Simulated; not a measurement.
PBE against CAM-B3LYP for C2H4N (SMILES [CH2]N=C), multiplicity 2. Each level is taken at its own relaxed geometries (where no basis is named, def2-TZVP; DFT functionals carry a dispersion term only where D3 is named).

The structure compared is the lowest at CAM-B3LYP among those that both levels reach and that pass the checks made (modes over 15 cm⁻¹, clear bonding, no singlet with degenerate open orbitals and, where defined, T1 under 0.022 for singlets or 0.03 for open shells and <S²> within 0.1 of the pure value). Its geometry at CAM-B3LYP:

```xyz
7

C      1.1055    -0.0345    -0.2525
N      0.0204     0.6978    -0.1764
C     -1.1021     0.1504     0.2232
H      1.1083    -1.0953     0.0079
H      2.0277     0.4249    -0.5832
H     -1.9930     0.7616     0.2832
H     -1.1669    -0.9048     0.4979
```
Charge 0, spin multiplicity 2.

```csv
quantity,PBE,CAM-B3LYP,PBE − CAM-B3LYP
"lost C–N, C–H, C–H; formed C–C, N–H, N–H (bonds: 1 C–C, 2 C–H, 1 C–N, 2 H–N) (C1) above [CH2]N=C (C2v) (kcal/mol)",11.0,12.0,-1.0
mean C–H bond (Å),1.098,1.087,+0.011
mean N–C bond (Å),1.323,1.311,+0.012
highest mode (cm⁻¹),3124,3223,-99
harmonic zero-point energy (kcal/mol),32.52,33.91,-1.39
```

Energy differences are electronic, without zero-point terms. The ab initio and DFT runs are unrestricted. Only some starts were tried; other isomers or loose complexes may lie lower. Modes are matched by rank, not by symmetry. 

CAM-B3LYP is itself an approximate functional, so these are differences between two approximations. Differences are taken before rounding.
Like structures have the same bonds, angles within 12° and torsions within 30°; open shells and d-metal species must also agree within 0.045 Å and 12 % in the top mode, and such a diatomic may not be both longer by over 0.015 Å and stiffer by over 3 % at one level, to screen out the grossest mismatches of electronic state.
Bonds are judged by distance (1.2 times the sum of covalent radii, 1.32 for bridging hydrogen, 1.5 where pieces are held stiffly; atoms across a flat four-ring of two O, N, S or halogen bridges, and doubly bridged s-block atoms, are not joined).
